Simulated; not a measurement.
One start relaxed at several levels (unnamed code in def2-TZVP; correlated levels with the program's default frozen cores; the program runs unrestricted): [BH2]+, multiplicity 3.

```xyz
3

B     -0.0038    -0.0103    -0.0256
H     -1.1739    -0.0284     0.0263
H      1.1777     0.0387    -0.0007
```
Charge +1, spin multiplicity 3.

MP2 started from a stationary point reached with r2SCANh/def2-TZVP; CCSD(T) started from a stationary point reached with r2SCANh/def2-TZVP. Bonds are judged by distance (1.2 times the sum of covalent radii, 1.32 for bridging hydrogen, 1.5 where pieces are held stiffly; atoms across a flat four-ring of two O, N, S or halogen bridges, and doubly bridged s-block atoms, are not joined).

The multiplicity alone is fixed; the levels may sit in different spatial states.

| level | first stationary point | lowering from it (kcal/mol) | final structure | point group | B–H bonds (Å) | lowest mode (cm⁻¹) | rough cost (core-s, shared machine) |
|---|---|---|---|---|---|---|---|
| r2SCANh | minimum | 0.0 | same bonds, bent, 66°, with the ligands H···H only 1.41 Å apart | C2v | 1.289 | 843 | 10 |
| CAM-B3LYP | minimum | 0.0 | same bonds, bent, 70°, with the ligands H···H only 1.48 Å apart | C2v | 1.290 to 1.291 | 897 | 8 |
| MP2 | minimum | 0.0 | same bonds, bent, 66°, with the ligands H···H only 1.39 Å apart | C2v | 1.279 | 831 | 3 (from a pre-relaxed start) |
| CCSD(T) | minimum | 0.0 | same bonds, bent, 69°, with the ligands H···H only 1.47 Å apart | C2v | 1.292 | 831 | 10 (from a pre-relaxed start) |

r2SCANh: At this level the state lies 83.5 kcal/mol above the end found at multiplicity 1.
r2SCANh, CAM-B3LYP: At the end point <S²> = 2.00.
CAM-B3LYP: At this level the state lies 93.1 kcal/mol above the end found at multiplicity 1.
MP2: At this level the state lies 95.1 kcal/mol above the end found at multiplicity 1.
MP2, CCSD(T): At the end point <S²> of the reference = 2.01.
CCSD(T): At this level the state lies 96.1 kcal/mol above the end found at multiplicity 1.
